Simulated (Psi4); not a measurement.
The Psi4 input, for the ethoxy radical with one C–H bond stretched to 1.6 times its length:
```
memory 2 GB

molecule mol {
0 2
C     1.047024   -0.592239   -0.007778
C    -0.033474    0.487246   -0.001258
O    -1.283881    0.104237    0.011538
H     0.146305    1.197116    0.849888
H     0.228869    1.614237   -1.375454
H     2.036772   -0.143996   -0.018373
H     0.946215   -1.221511    0.873826
H     0.929965   -1.227162   -0.883301
}

set {
  basis sto-3g
  reference uks
}

energy('cam-b3lyp')
print_variables()
```

Q: What nuclear repulsion energy does CAM-B3LYP/STO-3G (Psi4) give?

A: 73.1200 Eh

Q: Predict the <S^2> from CAM-B3LYP/STO-3G.

A: 0.871

Q: Predict the total energy from CAM-B3LYP/STO-3G.

A: -152.1877 Eh

Q: Estimate the number of basis functions that CAM-B3LYP/STO-3G returns for this input.

A: 20

Q: Predict the dipole moment from CAM-B3LYP/STO-3G.

A: 1.37 D

These values belong to the state on which the SCF converged, which isn't shown to be the lowest.
